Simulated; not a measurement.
The numbers below are computed, except where a source is named.
Q: Orbital eigenvalues (eV) of neutral actinium, [Rn] 6d1 7s2, of relativity; Dirac values are averaged over j with weights 2j + 1. Spin-unpolarised spherical Kohn-Sham, PBE, point nucleus unless stated (finite: rms radius 5.6697 fm), a radial shooting solver on a logarithmic mesh with Libxc functionals. A level marked "c x" has the speed of light scaled by that factor and shares open shells by 2j + 1; other Dirac levels either fill j = l - 1/2 first or share by 2j + 1.

| shell | non-rel. |
|---|---|
| 4s | -985.26 |
| 4p | -865.07 |
| 4d | -641.60 |
| 4f | -333.82 |
| 5s | -210.12 |
| 5p | -165.15 |
| 5d | -87.660 |
| 6s | -32.421 |
| 6p | -20.166 |
| 6d | -3.6456 |
| 7s | -3.3219 |
| 7p (empty) | -1.4185 |

Give the values at the level "Dirac, c x 1.5".

A: 
shell       Dirac, c x 1.5  change of magnitude (%)
4s                 -1073.4                    +8.95
4p                 -897.04                    +3.70
4d                 -636.02                    -0.87
4f                 -319.16                    -4.39
5s                 -229.20                    +9.08
5p                 -170.02                    +2.95
5d                 -84.402                    -3.72
6s                 -35.292                    +8.85
6p                 -20.287                    +0.60
6d                 -3.0285                   -16.93
7s                 -3.5354                    +6.42
7p (empty)         -1.3360                    -5.82

Cost: of two timed runs behind this, the shorter took 0.1 s of wall time and the longer 0.18 s, on one thread (processor not recorded).
